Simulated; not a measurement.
The numbers below are computed, except where a source is named.
V+, configuration [Ar] 3d4.

Level of theory: scalar-relativistic Kohn-Sham, PW91, spin-unpolarised, spherical densities, finite nucleus; Fermi nuclear charge, rms radius 3.6002 fm (a radial shooting solver on a logarithmic mesh with Libxc functionals).

Energy parts (eV):
| part | energy |
|---|---|
| total | -25824.096 |
| kinetic | 26062.473 |
| electron-nucleus | -61390.389 |
| Hartree | 10740.225 |
| exchange-correlation | -1236.405 |

Orbitals (lengths in bohr, moments of r in powers of bohr; <r^-3> diverges for s and p1/2; r(max) is where P^2 peaks):
orbital  occ.  eigenvalue (eV)   r(max)   <1/r>  <r^-3>     <r^2>
1s          2        -5369.193  0.04349   22.84       -  0.005936
2s          2        -605.0462   0.2555   4.799       -    0.1123
2p          6        -505.8016   0.2079   4.703   311.1   0.09251
3s          2         -73.1845   0.8215   1.475       -     1.055
3p          6         -47.2219   0.8486   1.336   35.82     1.253
3d          4          -9.0409   0.9186  0.9076   2.282     3.273

The highest occupied level is 3d at -9.041 eV. For comparison, the ionisation energy in NIST's Atomic Spectra Database is 14.63 eV (measured). In exact Kohn-Sham theory the highest level is minus the ionisation energy, but local and semilocal functionals leave it too shallow, through self-interaction and a potential that decays too fast; potentials with the right tail come closer.

Beside tabulated values, note that spin-unpolarised runs miss the spin-polarisation part of the exchange energy of open shells.

Time and hardware: the calculation behind this took 0.1 s (wall time) on one thread (processor not recorded).
